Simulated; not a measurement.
Input:

Input:
```yaml
crystal:
  periodic: [false, false, false]
  atoms:
    - {symbol: Cs, position_ang: [-0.00000000, -0.00000000, -1.65715595]}
    - {symbol: I, position_ang: [0.00000000, 0.00000000, 1.71969014]}
basis:
  gaussian:
    orbitals: def2-TZVPD
hamiltonian:
  xc: {name: B2PLYP}
total_charge: 1
magnetization: {spin_polarized: true, initial_magnetization: 1}
correlation: {electrons: outside_noble_gas}
```

Question: Predict the final energy.

Answer: -317.29170 Eh (B2PLYP/def2-TZVPD). The basis has 91 functions.
